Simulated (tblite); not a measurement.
A geometry optimisation, step by step.

Compound: C₈H₁₈N (charge +1).
Numbering: `[CH3:1][CH2:2][CH2:3][C@@H:4]1[CH2:5][NH2+:6][C@H:7]([CH3:8])[CH2:9]1` (hydrogens: H10, H11, H12 on C1; H13, H14 on C2; H15, H16 on C3; H17 on C4; H18, H19 on C5; H20, H21 on N6; H22 on C7; H23, H24, H25 on C8; H26, H27 on C9)

Computed with GFN2-xTB (tblite), gas phase: L-BFGS steps from a force-field or distance-geometry start until the largest atomic force falls under 0.01 eV/Å. 5 of its 35 geometries are shown.

Step 0: E = -784.6203 eV, largest atomic force 0.934 eV/Å
```
atom  x, y, z in Å  |  force x, y, z in eV/Å
C1      3.944   -0.373   -0.204   -0.186   0.071  -0.148
C2      2.626    0.121    0.400    0.515  -0.090   0.655
C3      1.465   -0.085   -0.546   -0.426   0.301  -0.336
C4      0.140    0.461    0.011    0.555  -0.337   0.289
C5     -0.344   -0.282    1.271   -0.347   0.089   0.014
N6     -1.833   -0.040    1.280    0.149   0.343   0.856
C7     -2.237    0.538   -0.053   -0.174  -0.039  -0.087
C8     -3.510   -0.117   -0.525   -0.680  -0.054  -0.092
C9     -1.026    0.275   -0.940   -0.278   0.381  -0.377
H10     3.878   -1.438   -0.439    0.030   0.192   0.020
H11     4.163    0.176   -1.124    0.015  -0.141   0.187
H12     4.759   -0.224    0.499   -0.025   0.001  -0.070
H13     2.723    1.179    0.675   -0.034  -0.143  -0.187
H14     2.458   -0.429    1.341   -0.039   0.095  -0.264
H15     1.666    0.442   -1.492   -0.013  -0.184   0.266
H16     1.352   -1.147   -0.775    0.015   0.032   0.013
H17     0.256    1.525    0.255    0.048  -0.134  -0.073
H18    -0.203   -1.369    1.201    0.289   0.362  -0.043
H19     0.076    0.112    2.201    0.135  -0.222  -0.231
H20    -2.315   -0.918    1.492   -0.145   0.043  -0.194
H21    -2.082    0.620    2.042    0.091  -0.363  -0.408
H22    -2.384    1.612    0.114    0.024  -0.096  -0.212
H23    -3.391   -1.198   -0.627    0.075   0.118  -0.056
H24    -3.820    0.278   -1.502    0.179  -0.098   0.367
H25    -4.333    0.061    0.180    0.188   0.027  -0.227
H26    -1.061   -0.739   -1.348    0.065   0.134   0.076
H27    -0.987    0.986   -1.778   -0.026  -0.287   0.261
```

Step 8: E = -784.6929 eV, largest atomic force 0.048 eV/Å
```
atom  x, y, z in Å  |  force x, y, z in eV/Å
C1      3.940   -0.371   -0.203   -0.004  -0.005   0.003
C2      2.635    0.116    0.415    0.032  -0.013  -0.003
C3      1.457   -0.087   -0.538    0.033  -0.002   0.012
C4      0.145    0.457    0.019    0.018   0.001   0.015
C5     -0.351   -0.273    1.273   -0.002   0.004   0.000
N6     -1.832   -0.033    1.298    0.046  -0.013  -0.004
C7     -2.251    0.533   -0.049   -0.021  -0.003  -0.011
C8     -3.531   -0.125   -0.517   -0.006  -0.002  -0.012
C9     -1.037    0.283   -0.935   -0.006   0.008   0.015
H10     3.878   -1.431   -0.441    0.010   0.015   0.002
H11     4.162    0.174   -1.117   -0.022  -0.004   0.022
H12     4.764   -0.223    0.491   -0.022  -0.009  -0.019
H13     2.726    1.176    0.659   -0.011  -0.026   0.011
H14     2.454   -0.433    1.343    0.020   0.025   0.007
H15     1.669    0.435   -1.473    0.009  -0.012  -0.013
H16     1.355   -1.149   -0.771   -0.017   0.003   0.022
H17     0.275    1.518    0.250    0.008   0.008  -0.015
H18    -0.157   -1.343    1.184   -0.019   0.021  -0.025
H19     0.112    0.091    2.189   -0.014   0.002  -0.019
H20    -2.341   -0.908    1.464    0.024   0.028  -0.009
H21    -2.087    0.615    2.047    0.010  -0.027   0.007
H22    -2.396    1.609    0.079   -0.023  -0.005   0.005
H23    -3.394   -1.199   -0.636   -0.037   0.017   0.014
H24    -3.812    0.280   -1.486   -0.005   0.001   0.003
H25    -4.353    0.065    0.171    0.015  -0.027  -0.022
H26    -1.054   -0.730   -1.340    0.005   0.009   0.018
H27    -0.995    0.980   -1.767   -0.020   0.006  -0.004
```

Step 17: E = -784.6951 eV, largest atomic force 0.020 eV/Å
```
atom  x, y, z in Å  |  force x, y, z in eV/Å
C1      3.940   -0.373   -0.203   -0.003   0.002   0.001
C2      2.637    0.113    0.420    0.007  -0.004  -0.007
C3      1.459   -0.089   -0.534    0.009  -0.003   0.009
C4      0.148    0.465    0.017    0.002   0.002   0.004
C5     -0.349   -0.268    1.268    0.003   0.000   0.002
N6     -1.829   -0.032    1.297    0.005  -0.006  -0.007
C7     -2.255    0.533   -0.049    0.003  -0.001   0.004
C8     -3.535   -0.128   -0.519    0.006   0.006   0.003
C9     -1.038    0.289   -0.934   -0.001   0.000   0.001
H10     3.881   -1.432   -0.443   -0.007   0.012   0.004
H11     4.155    0.175   -1.116    0.003  -0.004   0.007
H12     4.766   -0.225    0.488   -0.006   0.002  -0.011
H13     2.727    1.174    0.662    0.000  -0.013   0.002
H14     2.461   -0.431    1.351   -0.005   0.003  -0.012
H15     1.678    0.422   -1.473    0.001  -0.008   0.004
H16     1.348   -1.152   -0.758   -0.003  -0.003   0.016
H17     0.283    1.526    0.244   -0.006   0.005  -0.002
H18    -0.158   -1.337    1.169    0.009   0.003  -0.006
H19     0.113    0.090    2.185    0.003   0.003  -0.001
H20    -2.332   -0.910    1.459   -0.001   0.005   0.009
H21    -2.081    0.608    2.053   -0.015  -0.007  -0.012
H22    -2.410    1.607    0.080   -0.001  -0.004   0.005
H23    -3.405   -1.202   -0.637    0.009   0.010   0.002
H24    -3.814    0.280   -1.487   -0.003  -0.006   0.001
H25    -4.357    0.061    0.168    0.001  -0.002  -0.003
H26    -1.050   -0.726   -1.332   -0.005   0.004  -0.012
H27    -1.004    0.984   -1.768   -0.005   0.004  -0.001
```

Step 26: E = -784.6955 eV, largest atomic force 0.010 eV/Å
```
atom  x, y, z in Å  |  force x, y, z in eV/Å
C1      3.940   -0.373   -0.203   -0.005   0.002   0.003
C2      2.637    0.113    0.422   -0.002  -0.002  -0.006
C3      1.459   -0.091   -0.531   -0.001  -0.003   0.004
C4      0.148    0.468    0.016    0.000   0.002   0.001
C5     -0.348   -0.265    1.267    0.000   0.001   0.000
N6     -1.828   -0.034    1.296   -0.003   0.001  -0.004
C7     -2.256    0.533   -0.049    0.004   0.000   0.004
C8     -3.534   -0.128   -0.520    0.004   0.001   0.005
C9     -1.039    0.293   -0.935    0.002   0.001  -0.001
H10     3.879   -1.431   -0.444    0.001   0.008   0.000
H11     4.154    0.176   -1.117   -0.004  -0.005   0.005
H12     4.766   -0.225    0.485   -0.003  -0.003  -0.004
H13     2.728    1.173    0.666   -0.002  -0.008  -0.001
H14     2.462   -0.433    1.352    0.003   0.006  -0.007
H15     1.680    0.412   -1.474   -0.004  -0.007   0.005
H16     1.345   -1.155   -0.745    0.002   0.000  -0.003
H17     0.283    1.530    0.241    0.003   0.004   0.001
H18    -0.152   -1.333    1.164   -0.002  -0.002   0.007
H19     0.115    0.092    2.184   -0.001   0.006   0.000
H20    -2.329   -0.913    1.460    0.001  -0.001  -0.006
H21    -2.086    0.606    2.051    0.004  -0.004   0.002
H22    -2.411    1.607    0.085    0.000  -0.001  -0.003
H23    -3.402   -1.202   -0.636    0.001   0.000  -0.006
H24    -3.814    0.279   -1.488    0.003  -0.005   0.002
H25    -4.356    0.060    0.167   -0.003  -0.001   0.001
H26    -1.051   -0.721   -1.337    0.000   0.002  -0.005
H27    -1.007    0.989   -1.768    0.002   0.006   0.002
```

Step 34: E = -784.6957 eV, largest atomic force 0.010 eV/Å
```
atom  x, y, z in Å  |  force x, y, z in eV/Å
C1      3.938   -0.372   -0.204   -0.003   0.000   0.003
C2      2.636    0.112    0.422    0.003  -0.003  -0.004
C3      1.457   -0.095   -0.530    0.007  -0.001   0.000
C4      0.148    0.469    0.016    0.001  -0.002  -0.001
C5     -0.348   -0.262    1.268   -0.002   0.000   0.002
N6     -1.828   -0.035    1.295   -0.008   0.002   0.000
C7     -2.255    0.534   -0.048   -0.003   0.002   0.004
C8     -3.532   -0.129   -0.519    0.002  -0.001  -0.007
C9     -1.038    0.297   -0.936   -0.003   0.000  -0.001
H10     3.877   -1.431   -0.445    0.004   0.007  -0.001
H11     4.150    0.176   -1.118    0.000  -0.006   0.008
H12     4.765   -0.225    0.484   -0.004   0.000  -0.007
H13     2.725    1.172    0.665   -0.001  -0.006  -0.006
H14     2.463   -0.433    1.353    0.000   0.004  -0.005
H15     1.677    0.402   -1.475    0.005   0.000   0.000
H16     1.341   -1.161   -0.737   -0.002   0.002  -0.001
H17     0.285    1.531    0.239    0.008  -0.003   0.003
H18    -0.150   -1.330    1.170    0.007  -0.001   0.004
H19     0.114    0.101    2.184    0.000   0.002   0.003
H20    -2.327   -0.916    1.454    0.001  -0.004   0.001
H21    -2.087    0.600    2.052   -0.008   0.003   0.002
H22    -2.411    1.607    0.085   -0.007   0.001   0.005
H23    -3.397   -1.202   -0.637    0.001  -0.004   0.004
H24    -3.812    0.276   -1.487   -0.006   0.006  -0.005
H25    -4.356    0.057    0.167    0.005  -0.002  -0.003
H26    -1.050   -0.714   -1.345    0.001  -0.004   0.002
H27    -1.007    0.999   -1.764    0.004   0.005  -0.002
```

Problem. Summarise the path.

Solution. The energy falls by 1.74 kcal/mol from step 0 to step 34; nine tenths of that is first reached at step 5. It falls at every step. The largest force goes from 0.934 to 0.010 eV/Å. Among the bonds C2–C3 changes most, from 1.512 to 1.529 Å; the atoms move by 0.029 Å rms after alignment.

Problem. Follow the three bonds and two angles with the largest change from start to end.

Solution. 
```csv
step,E above end (kcal/mol),largest force (eV/Å),C2–C3 (Å),N6–H21 (Å),C4–C9 (Å),C7–N6–H20 (°),C4–C5–H18 (°)
0,1.74,0.934,1.512,1.039,1.516,112.6,112.6
1,0.79,0.357,1.530,1.019,1.530,111.5,112.1
3,0.33,0.174,1.530,1.020,1.531,110.2,111.0
4,0.24,0.133,1.528,1.021,1.530,110.0,110.7
6,0.11,0.089,1.527,1.022,1.528,109.4,110.2
7,0.08,0.086,1.528,1.023,1.528,109.2,110.1
9,0.05,0.036,1.529,1.023,1.530,108.8,110.0
10,0.05,0.040,1.529,1.022,1.531,108.7,109.9
12,0.03,0.038,1.528,1.022,1.530,108.6,109.8
13,0.03,0.034,1.528,1.022,1.530,108.7,109.8
15,0.02,0.032,1.529,1.022,1.529,108.7,109.8
16,0.02,0.022,1.529,1.022,1.530,108.7,109.7
18,0.01,0.020,1.529,1.022,1.531,108.7,109.7
19,0.01,0.016,1.529,1.022,1.531,108.8,109.7
21,0.01,0.014,1.529,1.022,1.531,108.9,109.6
22,0.01,0.012,1.529,1.022,1.531,108.9,109.6
24,0.01,0.012,1.529,1.022,1.531,109.0,109.5
25,0.01,0.011,1.529,1.022,1.531,108.9,109.5
27,0.00,0.011,1.529,1.022,1.531,108.9,109.5
28,0.00,0.011,1.529,1.022,1.531,108.9,109.5
30,0.00,0.011,1.529,1.022,1.531,108.9,109.5
31,0.00,0.010,1.529,1.022,1.531,108.8,109.5
33,0.00,0.011,1.529,1.022,1.530,108.8,109.6
34,0.00,0.010,1.529,1.022,1.530,108.8,109.6
```

What follows is the cost of the whole relaxation. On one thread of an Arm Neoverse V1, on a shared host, this took 0.29 s of wall time.
